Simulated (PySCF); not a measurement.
F₂Mg, charge -1, doublet, geometry from GFN2-xTB (such geometries of metal compounds can be far from the true shape) (a state made from the parent by changing its charge; the spin is typed, not shown lowest) (in this run its highest filled SCF level lies above zero, so its values depend strongly on the basis, on diffuse functions most of all). Base run: M062X/pcseg-1 run with PySCF.

Input for PySCF:
```python
from pyscf import gto, scf, dft

mol = gto.M(
    atom='''
Mg    0.000000    0.000000    0.000000
F     0.000000    0.000000    1.798162
F    -0.000000   -0.000000   -1.798162
''',
    basis='pcseg-1',
    charge=-1,
    spin=1,
    verbose=4,
)

mf = dft.UKS(mol)
mf.xc = 'm062x'
mf.kernel()
```

Each row names what was changed in the base input (with any setting that the change needs).

| change | ΔE vs base (eV) | <S^2> | SCF cycles | outcome |
|---|---|---|---|---|
| base | 0.00 | 0.751 | 9 | converged |
| charge = 0; multiplicity = 1 | 0.09 | 0.000 | 8 | converged |
| charge = -2; multiplicity = 1 | 4.77 | 0.000 | 9 | converged |
| reference = restricted open-shell | 0.01 | 0.750 | 9 | converged |
| charge = -1; multiplicity = 6 | 22.60 | 8.758 | 11 | converged |
| charge = -1; multiplicity = 4 | - | - | 50 | not converged |
| charge = 0; multiplicity = 3 | 6.78 | 2.016 | 34 | converged |
| charge = 0; multiplicity = 3; reference = restricted open-shell | 6.91 | 2.000 | 26 | converged |
| charge = 1; multiplicity = 2 | … | … | 30 | converged |

Problem. What belongs in the gaps?

Solution. 
- charge = 1; multiplicity = 2, ΔE vs base (eV): 13.19
- charge = 1; multiplicity = 2, <S^2>: 0.761

Open shells are given as the SCF converged; they aren't shown to be the lowest states, and a large step between rows can be another state.

All states are at the same geometry, so the differences are vertical. Another spin state of an ion may lie lower. Anions depend strongly on diffuse functions, and one that lies above the neutral species isn't bound at this level. A row whose <S^2> is well above S(S+1) is a mixture of spin states.
